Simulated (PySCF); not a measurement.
Energy profile

The step: CH₅N ([CH3][NH2]) + SiH₃F ([F][SiH3]) → CH₇NSi ([CH3][NH][SiH3]) + HF; bonds formed: Si1–N7, F2–H6; bonds broken: Si1–F2, H6–N7 (atoms numbered as in the saddle structure below).

| atom | x (Å) | y (Å) | z (Å) |
| --- | --- | --- | --- |
| Si1 | -1.2893 | 0.4580 | -0.0762 |
| F2 | -1.0945 | -0.8032 | 1.7094 |
| H3 | -1.1305 | 1.1780 | -1.3915 |
| H4 | -1.1597 | 1.5339 | 0.9245 |
| H5 | -2.5454 | -0.2997 | -0.2319 |
| H6 | -0.1593 | -0.9858 | 0.8985 |
| N7 | 0.2157 | -0.6090 | -0.1490 |
| C8 | 1.5068 | 0.0769 | -0.2023 |
| H9 | 0.1435 | -1.3196 | -0.8686 |
| H10 | 1.5887 | 0.7388 | 0.6601 |
| H11 | 1.5999 | 0.6759 | -1.1108 |
| H12 | 2.3241 | -0.6440 | -0.1621 |

Electronic energies by CCSD(T) at an estimated basis limit (MP2 extrapolated from triple and quadruple zeta, plus CCSD(T) − MP2 in triple zeta), on PBE0-D4/def2-TZVP structures; CH₈FNSi, closed shell; no counterpoise correction. Program: PySCF 2.14 with density fitting (its default auxiliary sets; JK sets also for MP2 and CCSD(T)). Basis: def2-TZVPP and def2-QZVPP. Cores are frozen in the correlated methods. Extrapolation: Hartree–Fock as exp(−7.88 √X), correlation as X^−2.97.

Task: Give the profile in eV, counted from the separated reactants. (An estimate is asked for; the value comes from the calculation.)

Result: Computed:
```csv
point,eV
"separated: SiH₃F (linked as [F][SiH3]; Si1, F2, H3, H4, H5; singlet) + CH₅N (linked as [CH3][NH2]; H6, N7, C8, H9, H10, H11, H12; singlet)",0.000
start structure,-0.202
saddle,1.045
end structure,0.381
"separated: CH₇NSi (linked as [CH3][NH][SiH3]; Si1, H3, H4, H5, N7, C8, H9, H10, H11, H12; singlet) + HF (F2, H6; singlet)",0.839
```

The T1 diagnostic stays at or below 0.012.

The step is the kind of exchange with an N–H group that builds nitride films in atomic layer and chemical vapour deposition.

For scale, one of the runs: CCSD(T)/def2-TZVPP, 247 basis functions, launched by `OMP_NUM_THREADS=4 python run.py`. Time: 21 min of wall clock on 4 CPU threads of an Arm Neoverse V1; the host was shared. Peak host memory: 5.4 GiB.
